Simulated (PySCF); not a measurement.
Spin states and ions at one geometry of [Ra(H2O)8]2+

PySCF 2.14.0, RKS B3LYP, Ra CRENBL with ECP78, O def2-SVP, H def2-SVP; non-relativistic Hamiltonian with scalar-relativistic core potentials where named; density fitting; no spin-orbit coupling; singlets restricted, open shells unrestricted. The geometry is relaxed for charge +2, singlet, vacuum (a saddle point, kept by symmetry):

```xyz
25

Ra    0.0000    0.0000    0.0000
O     2.3754   -0.0053    1.6829
H     2.5358   -0.5648    2.4588
H     3.1875    0.5177    1.5952
O     0.0053    2.3754    1.6829
H     0.5648    2.5358    2.4588
H    -0.5177    3.1875    1.5952
O    -2.3754    0.0053    1.6829
H    -2.5358    0.5648    2.4588
H    -3.1875   -0.5177    1.5952
O    -0.0053   -2.3754    1.6829
H    -0.5648   -2.5358    2.4588
H     0.5177   -3.1875    1.5952
O     2.3754    0.0053   -1.6829
H     3.1875   -0.5177   -1.5952
H     2.5358    0.5648   -2.4588
O    -0.0053    2.3754   -1.6829
H     0.5177    3.1875   -1.5952
H    -0.5648    2.5358   -2.4588
O    -2.3754   -0.0053   -1.6829
H    -3.1875    0.5177   -1.5952
H    -2.5358   -0.5648   -2.4588
O     0.0053   -2.3754   -1.6829
H    -0.5177   -3.1875   -1.5952
H     0.5648   -2.5358   -2.4588
```

Energies count from the relaxed state; an electron taken off or put on is at rest in vacuum. Charges and spins are Mulliken's.

Task: Order these states by energy, lowest first.
A. charge +2, triplet, vacuum
B. charge +3, doublet, vacuum
C. charge +1, doublet, vacuum
D. charge +2, singlet, vacuum

Result: C (-5.65 eV), D (0.00 eV), A (7.66 eV), B (17.00 eV).

Task: How do charge and spin on the first atom follow?

Result: 
```tsv
state	spin squared	charge on Ra1 (e)	spin on Ra1 (e)	dipole about the centre of mass (D)
charge +2, singlet, vacuum	0.00	0.94	0.00	0.00
charge +2, triplet, vacuum	2.00	0.36	0.64	0.00
charge +3, doublet, vacuum	0.75	1.03	-0.02	0.00
charge +1, doublet, vacuum	0.75	0.25	0.66	0.00
```

With an electron taken off (doublet) the charges change, summed by element, by Ra +0.10 e, O +0.42 e, H +0.48 e. The vertical ionisation energy is 17.00 eV, against −ε(HOMO) = 15.37 eV of the relaxed state. The level lies 1.6 eV too high, as is usual for semilocal functionals and global hybrids, which keep a self-interaction error.

With an electron put on (doublet) the charges change, summed by element, by Ra -0.68 e, O +0.27 e, H -0.59 e. The vertical electron affinity is 5.65 eV, against −ε(LUMO) = 6.94 eV of the relaxed state.

Open shells may have lower solutions than those found.

Timing: 5 timed runs behind this (inputs of 25 atoms) took 69 s to 1.7 min of wall time each (median 75 s), on 4 threads of Intel Xeon 6975P-C (Granite Rapids). The hosts were shared, so the times are rough.
